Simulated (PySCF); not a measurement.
Isomers of C5H13O2P, mass 136.065 u with the commonest isotopes. Computed with PBE0/pcSseg-1 in PySCF (dipole) on a GFN2-xTB geometry, gas phase. One conformer each, none proved a minimum here; rigid rotors.

Question: Order these by dipole moment, largest first.
A. `[CH3:1][CH2:2][CH2:3][P@@:4]([CH3:5])(=[O:6])[CH2:7][OH:8]` with C1–C2–C3–P4 -172°, C2–C3–P4–C5 -76°, C3–P4–C7–O8 -75°, P4–C7–O8–H -44°
B. `[CH3:1][C:2]([CH3:3])([CH3:4])[P@@:5]([CH3:6])(=[O:7])[OH:8]` with C2–P5–O8–H -121°
C. `[CH3:1][CH2:2][P@H:3](=[O:4])[CH2:5][CH2:6][CH2:7][OH:8]` with C1–C2–P3–O4 57°, C2–P3–C5–C6 -153°, P3–C5–C6–C7 -46°, C5–C6–C7–O8 -53°, C6–C7–O8–H 81°

Answer: C (4.96 D), A (3.67 D), B (2.57 D).

Question: Order these by out-of-plane moment Σ m c² = (Ia + Ib − Ic)/2, smallest first.
A. `[CH3:1][C:2]([CH3:3])([CH3:4])[P@@:5]([CH3:6])(=[O:7])[OH:8]` with C2–P5–O8–H -121°
B. `[CH3:1][CH2:2][CH2:3][P@@:4]([CH3:5])(=[O:6])[CH2:7][OH:8]` with C1–C2–C3–P4 -172°, C2–C3–P4–C5 -76°, C3–P4–C7–O8 -75°, P4–C7–O8–H -44°
C. `[CH3:1][CH2:2][P@H:3](=[O:4])[CH2:5][CH2:6][CH2:7][OH:8]` with C1–C2–P3–O4 57°, C2–P3–C5–C6 -153°, P3–C5–C6–C7 -46°, C5–C6–C7–O8 -53°, C6–C7–O8–H 81°
D. `[CH3:1][CH:2]([CH3:3])[CH2:4][P@:5]([CH3:6])(=[O:7])[OH:8]` with C1–C2–C4–P5 -172°, C2–C4–P5–C6 59°, C4–P5–O8–H 127°

Answer: C (53.67 u·Å²), B (66.78 u·Å²), D (75.49 u·Å²), A (110.23 u·Å²).

Question: Order these by rotational constant A, largest first.
A. `[CH3:1][C:2]([CH3:3])([CH3:4])[P@@:5]([CH3:6])(=[O:7])[OH:8]` with C2–P5–O8–H -121°
B. `[CH3:1][CH2:2][CH2:3][P@@:4]([CH3:5])(=[O:6])[CH2:7][OH:8]` with C1–C2–C3–P4 -172°, C2–C3–P4–C5 -76°, C3–P4–C7–O8 -75°, P4–C7–O8–H -44°
C. `[CH3:1][CH2:2][P@H:3](=[O:4])[CH2:5][CH2:6][CH2:7][OH:8]` with C1–C2–P3–O4 57°, C2–P3–C5–C6 -153°, P3–C5–C6–C7 -46°, C5–C6–C7–O8 -53°, C6–C7–O8–H 81°
D. `[CH3:1][CH:2]([CH3:3])[CH2:4][P@:5]([CH3:6])(=[O:7])[OH:8]` with C1–C2–C4–P5 -172°, C2–C4–P5–C6 59°, C4–P5–O8–H 127°

Answer: C (3194 MHz), D (2778 MHz), B (2360 MHz), A (2185 MHz).

```
               SMILES  point group  Ia (u·Å²)  Ib (u·Å²)  Ic (u·Å²)      κ  μa (D)  μb (D)  μc (D)
CC(C)(C)[P@@](C)(=O)O           C1     231.28     346.50     357.32  -0.89    1.30    1.59    1.55
   CC(C)C[P@](C)(=O)O           C1     181.90     487.65     518.56  -0.93    0.95    2.21    0.92
      CC[P@H](=O)CCCO           C1     158.24     510.90     561.80  -0.92    2.55    4.06    1.30
    CCC[P@@](C)(=O)CO           C1     214.11     487.48     568.03  -0.80    1.14    1.59    3.11
```

Cost: 4 timed runs behind this (PBE0/pcSseg-1 NMR shielding; inputs of 21 atoms) took 64 s to 1.9 min of wall time each, on one thread of Arm Neoverse N1 (where recorded). Some hosts were shared with other jobs, which can slow a run.
